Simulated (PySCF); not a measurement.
CH₇ClO₂Si₂ (SMILES C[Si](O)(O)[SiH2]Cl), singlet, at a GFN2-xTB geometry.

Input for PySCF:
```python
from pyscf import gto, scf, dft
from pyscf.prop import polarizability

mol = gto.Mole()
mol.atom = '''
    Si    1.21726377   -0.24953734   -0.63991059
    Cl    1.57151952   -1.90664297    0.49116994
    Si   -0.77321940    0.71566838   -0.01734826
    C    -2.30916511   -0.39880863   -0.22465286
    O    -0.77154882    1.33854712    1.49923645
    O    -0.81965775    2.01196224   -0.99521852
    H     2.42144539    0.57095560   -0.46307175
    H     1.25221258   -0.72523279   -2.02658960
    H    -2.20270625   -1.33317436    0.31967444
    H    -3.21122714    0.08889802    0.13890902
    H    -2.47261924   -0.65134075   -1.26778734
    H    -0.74252494    0.77589323    2.26674068
    H    -1.39239017    2.74987396   -0.80036647
'''
mol.basis = '6-31g'
mol.verbose = 4
mol.build()

mf = dft.RKS(mol)
mf.xc = 'camb3lyp'
mf.kernel()
alpha = mf.Polarizability().polarizability()[2, 2]
print('alpha_zz =', alpha)
```

**Question.** What is the computed Mulliken (on the basis functions themselves) charges in atom order (CAMB3LYP/6-31G, polarisability in PySCF)?

**Answer.** Si1 0.34, Cl2 -0.33, Si3 1.08, C4 -0.75, O5 -0.77, O6 -0.78, H7 -0.07, H8 -0.08, H9 0.17, H10 0.19, H11 0.18, H12 0.40, H13 0.41

**Question.** Predict the total energy from CAMB3LYP/6-31G, polarisability.

**Answer.** -1231.8019 Eh

**Question.** What is the computed HOMO energy (CAMB3LYP/6-31G, polarisability)?

**Answer.** -9.05 eV

**Question.** What HOMO-LUMO gap does CAMB3LYP/6-31G, polarisability give?

**Answer.** 9.71 eV
